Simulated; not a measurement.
Reactions of C₃H₆BF, SMILES `C=C(F)BC`.

Computed with an electronic-structure code on PBE0-D4/def2-TZVP structures; ΔE is electronic, products minus reactants. CCSD(T)/CBS is the MP2 limit (def2-TZVPP, def2-QZVPP) plus CCSD(T) − MP2 in def2-TZVPP, frozen cores. This one scheme is used for every species, atoms too. DFT in def2-TZVPP. B3LYP here is the variant with VWN-RPA as its local correlation; programs differ in this. Open shells (•) are unrestricted, without spin–orbit coupling. Spin–orbit coupling would lower the free atoms: a little for B, C, F. Each species was taken in one conformer, which may not be the lowest.

| reaction | CCSD(T)/CBS(def2) (kcal/mol) |
| --- | --- |
| `C=C(F)BC` → `FC1BCC1` | 14.0 |
| `C=C(F)BC` + `O[SiH2]F` → `CBO[SiH2]F` + `C=CF` | ? |
| `C=C(F)BC` + HCl → `C=C(F)Cl` + `BC` | ? |
| `C=C(F)BC` → `B/C(C)=C/F` | 6.7 |
| `C=C(F)BC` → B• + 3 C• + F• + 6 H• | 1052.5 |
| `C=C(F)BC` + HCl → `C=C(F)BCl` + CH₄ | -22.6 |

(1) Fill in the missing values. (Best estimate.)

Largest T1 diagnostic: 0.014, for B•.

Answers

(1) The program gave: `C=C(F)BC` + `O[SiH2]F` → `CBO[SiH2]F` + `C=CF`: -26.5 kcal/mol; `C=C(F)BC` + HCl → `C=C(F)Cl` + `BC`: +22.4 kcal/mol.

Wall times of runs on species here (2 to 11 atoms): PBE0-D4/def2-TZVPP single point (11 runs), 0.2 to 3.2 s each; PBE0-D4/def2-TZVP vibrational analysis (9 runs), 1.5 to 93 s each. They ran on 2 to 4 threads of various AMD EPYC, Arm Neoverse and Intel Xeon processors (where recorded). Some hosts were shared, and the program was a development build.
